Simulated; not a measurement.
Candidate structures and what became of them. [Ba(OH)3]−. Multiplicity 1 throughout.

Level of theory: PBE0-D3(BJ)/def2-TZVPD with def2 ECPs, restricted.

|  | start | first stationary point | final structure | point group | ΔE (kcal/mol) |
|---|---|---|---|---|---|
| A | pyramidal, angles summing to 284° | minimum | same bonds, trigonal planar | D3h | 0.0 |
| B | T-shaped | minimum | same bonds, trigonal planar | D3h | 0.0 |
| C | trigonal planar | minimum | same bonds, trigonal planar | D3h | 0.0 |

ΔE is the electronic energy of the final structure above the lowest one found. Bonds are judged by distance (1.2 times the sum of covalent radii, 1.32 for bridging hydrogen, 1.5 where pieces are held stiffly; atoms across a flat four-ring of two O, N, S or halogen bridges, and doubly bridged s-block atoms, are not joined). An optimiser finds the nearest stationary point, so a lower structure may exist.
